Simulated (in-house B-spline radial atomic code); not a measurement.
**The neodymium ion Nd⁶⁺: [Ar] 3d10 4s2 (4p1/2)1 (4p3/2)4 4d10 4f2 5s1 5p6 (with a hole in an inner shell)**

Method: Dirac-Hartree-Fock, average of the jj configuration, Fermi nucleus of rms radius 4.9123 fm. Calculated with a B-spline radial code for spherical atoms.

Effective charges: Z_r = [3n² - l(l+1)]/(2<r>) from the radius, Z_e = n√(-2ε) from the energy, and Slater's rules. Values are occupation-weighted means over j. An effective charge above Z reflects the relativistic contraction of the inner shells.

| shell | electrons | ε (eV) | <r> (bohr) | Z_r | Z_e | Slater |
| --- | --- | --- | --- | --- | --- | --- |
| 1s | 2 | -43928 | 0.02362 | 63.49 | 56.82 | 59.70 |
| 2s | 2 | -7303.9 | 0.1004 | 59.78 | 46.34 | 55.85 |
| 2p | 6 | -6550 | 0.08856 | 56.46 | 43.88 | 55.85 |
| 3s | 2 | -1713.8 | 0.2648 | 50.98 | 33.67 | 48.75 |
| 3p | 6 | -1468.7 | 0.2631 | 47.52 | 31.17 | 48.75 |
| 3d | 10 | -1120.8 | 0.241 | 43.57 | 27.23 | 38.85 |
| 4s | 2 | -436.09 | 0.6017 | 39.89 | 22.65 | 32.60 |
| 4p | 5 | -351.56 | 0.6363 | 36.15 | 20.33 | 32.60 |
| 4d | 10 | -228.22 | 0.6876 | 30.54 | 16.38 | 21.85 |
| 5s | 1 | -128.56 | 1.346 | 27.85 | 15.37 | 13.75 |
| 4f | 2 | -103.06 | 0.8066 | 22.31 | 11.01 | 14.65 |
| 5p | 6 | -99.226 | 1.489 | 24.51 | 13.50 | 13.75 |

The least bound orbital is 5p3/2 at -97.83 eV, and it is also the most diffuse (<r> = 1.508 bohr). The part-filled 4p shell lies below the filled 5p shell in orbital energy.

For the 1s electron the small component carries 4.95 % of the norm, the zero-frequency Breit interaction raises the level by 122.1 eV, self-energy by 72 eV, and vacuum polarisation lowers it by 11.05 eV.

Timing: the calculation behind this took 1.5 s of wall time on one thread (processor not recorded).
